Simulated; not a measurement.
Geometry optimisation, DFT PBE, scalar-relativistic, plane waves, PAW.

Input:

```yaml
crystal:
  lattice:
    - [7.67918, 0.0, 0.0]
    - [0.0, 7.67918, 0.0]
    - [0.0, 0.0, 17.2555]
  atoms:
    - { symbol: H, position: [0.409392, 0.0, 0.0579525] }
    - { symbol: H, position: [0.090608, 0.0, 0.0579525] }
    - { symbol: H, position: [0.909392, 0.0, 0.0579525] }
    - { symbol: H, position: [0.590608, 0.0, 0.0579525] }
    - { symbol: H, position: [0.409392, 0.5, 0.0579525] }
    - { symbol: H, position: [0.090608, 0.5, 0.0579525] }
    - { symbol: H, position: [0.909392, 0.5, 0.0579525] }
    - { symbol: H, position: [0.590608, 0.5, 0.0579525] }
    - { symbol: Si, position: [0.25, 0.0, 0.1081105] }
    - { symbol: Si, position: [0.75, 0.0, 0.1081105] }
    - { symbol: Si, position: [0.25, 0.5, 0.1081105] }
    - { symbol: Si, position: [0.75, 0.5, 0.1081105] }
    - { symbol: Si, position: [0.25, 0.25, 0.186781] }
    - { symbol: Si, position: [0.75, 0.25, 0.186781] }
    - { symbol: Si, position: [0.25, 0.75, 0.186781] }
    - { symbol: Si, position: [0.75, 0.75, 0.186781] }
    - { symbol: Si, position: [0.0, 0.25, 0.2654516] }
    - { symbol: Si, position: [0.5, 0.25, 0.2654516] }
    - { symbol: Si, position: [0.0, 0.75, 0.2654516] }
    - { symbol: Si, position: [0.5, 0.75, 0.2654516] }
    - { symbol: Si, position: [0.0, 0.0, 0.3441222] }
    - { symbol: Si, position: [0.5, 0.0, 0.3441222] }
    - { symbol: Si, position: [0.0, 0.5, 0.3441222] }
    - { symbol: Si, position: [0.5, 0.5, 0.3441222] }
    - { symbol: Si, position: [0.25, 0.0969069, 0.4204746] }
    - { symbol: Si, position: [0.75, 0.0969069, 0.4204746] }
    - { symbol: Si, position: [0.25, 0.4030931, 0.3996117] }
    - { symbol: Si, position: [0.75, 0.4030931, 0.3996117] }
    - { symbol: Cl, position: [0.2542823, 0.1078957, 0.5468112], spin: 1.0 }
magnetization:
  spin_polarized: true
basis:
  ecutwfc: 420.0
kpoints:
  mp_grid: { grid: [2, 2, 1] }
hamiltonian:
  xc: pbe
  pseudopotentials: { kind: paw, paw: { folder: soft_1 } }
scf:
  occupations: { method: fermi_dirac, width: 0.05 }
  lower_state_search: "off"
relax:
  f_tol: 0.03
  max_steps: 60
  adjacent_minimum: "off"
  constraints: [{ sites: [0, 1, 2, 3, 4, 5, 6, 7, 8, 9, 10, 11] }]
```

Run as:

```bash
$ dft run input.yaml --threads 2 --pin off --max-ram 5120MiB --backend cpu --events-out ev --progress --plain --runs-dir out
```

**Question.** Where does it end, and by what steps?

**Answer.** The run converged. Limits of this set-up: thin slab, slab without dipole correction. After 7 steps the energy has fallen by 0.859 eV; Cl29 moved furthest, 0.97 Å.

```tsv
step	energy less start (eV)	largest force component (eV/Å)	accepted
0	0.0000	1.205	yes
1	-0.5610	0.606	yes
2	-0.7364	0.363	yes
3	-0.8073	0.153	yes
4	-0.8428	0.113	yes
5	-0.8345	0.222	no
6	-0.8547	0.046	yes
7	-0.8588	0.028	yes
```

```xyz
29
Lattice="7.6792 0.0000 0.0000 0.0000 7.6792 0.0000 0.0000 0.0000 17.2555" Properties=species:S:1:pos:R:3
H 3.144 0.000 1.000
H 0.696 0.000 1.000
H 6.983 0.000 1.000
H 4.535 0.000 1.000
H 3.144 3.840 1.000
H 0.696 3.840 1.000
H 6.983 3.840 1.000
H 4.535 3.840 1.000
Si 1.920 0.000 1.866
Si 5.759 0.000 1.866
Si 1.920 3.840 1.866
Si 5.759 3.840 1.866
Si 1.920 1.928 3.165
Si 5.759 1.915 3.177
Si 1.920 5.766 3.283
Si 5.759 5.755 3.268
Si 0.011 1.884 4.504
Si 3.829 1.884 4.504
Si -0.010 5.791 4.687
Si 3.850 5.791 4.687
Si -0.093 0.089 6.003
Si 3.932 0.089 6.003
Si 0.042 3.786 5.962
Si 3.798 3.786 5.962
Si 1.920 0.622 7.115
Si 5.760 0.556 7.456
Si 1.920 3.025 7.091
Si 5.759 2.766 6.699
Cl 1.920 -0.075 9.092
```

The run took 2.9 min on 2 threads of Arm Neoverse V2 (shared host), peak memory 1.5 GiB.
